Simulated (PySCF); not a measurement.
Species: C4H6F3P.
Cartesian coordinates in Å at the GFN2-xTB level; atoms count from 1:
```
atom  x, y, z in Å
C1     2.6454    0.1255    0.1013
C2     1.2047   -0.2352    0.0316
P3     0.2111    0.2637   -1.2177
C4    -1.4215   -0.5110   -0.6560
C5    -2.1168    0.4291    0.2926
F6    -2.2733    1.6545   -0.2299
F7    -1.4447    0.5906    1.4435
F8    -3.3457    0.0031    0.6364
H9     2.9495    0.7159   -0.7600
H10    3.2592   -0.7752    0.1483
H11    2.8431    0.6984    1.0084
H12    0.8337   -0.8374    0.8523
H13   -2.0755   -0.6548   -1.5188
H14   -1.2697   -1.4676   -0.1543
```

The calculation used PySCF, TDDFT B3LYP/def2-SVPD, vertical, gas phase, core orbitals frozen in the response.

Ground-to-excited transition dipoles (e·a0, same axes as the geometry; the sign carries no meaning), for the states with f of 0.002 or more among the lowest 8:

```json
{"state": "S1", "E (eV)": "4.845", "μx": "0.096", "μy": "-0.198", "μz": "-0.131"}
{"state": "S2", "E (eV)": "5.365", "μx": "-1.041", "μy": "0.231", "μz": "-0.780"}
{"state": "S5", "E (eV)": "6.825", "μx": "0.087", "μy": "-0.139", "μz": "-0.218"}
{"state": "S6", "E (eV)": "7.359", "μx": "1.006", "μy": "0.090", "μz": "0.188"}
{"state": "S7", "E (eV)": "7.490", "μx": "-0.315", "μy": "0.053", "μz": "-0.067"}
{"state": "S8", "E (eV)": "7.523", "μx": "0.220", "μy": "0.235", "μz": "-0.122"}
```

**Question.** What oscillator strength does each state have?

**Answer.** f = (2/3) ΔE |μ|² with ΔE in hartree (27.2114 eV).

```
state  |μ|² (au)  |μ| (D)      f
   S1      0.066     0.65  0.008
   S2      1.746     3.36  0.230
   S5      0.074     0.69  0.012
   S6      1.056     2.61  0.190
   S7      0.107     0.83  0.020
   S8      0.119     0.88  0.022
```

**Question.** Which bond between heavy atoms lies closest to the direction of the S2 transition dipole?

**Answer.** C2–P3, at 16° from it; next C5–F7 at 28°.

**Question.** What angle do the transition dipoles of S2 and S7 make?

**Answer.** |cos θ| = |μa·μb| / (|μa| |μb|) = 0.91, so θ ≈ 24° (taken between 0 and 90°, since the signs are arbitrary).

**Question.** What peak molar absorption coefficient would the strongest computed level give as a lone Gaussian band 0.4 eV wide at half height?

**Answer.** ε(max) = 2.175×10⁸ f / FWHM, with the width in cm⁻¹. S2: 2.175×10⁸ × 0.2295 / 3226 ≈ 15000 L mol⁻¹ cm⁻¹.

One conformer stands for the species.

Cost: the TDDFT B3LYP/def2-SVPD run behind this (14 atoms in its input) took 93 s on one thread (processor not recorded).
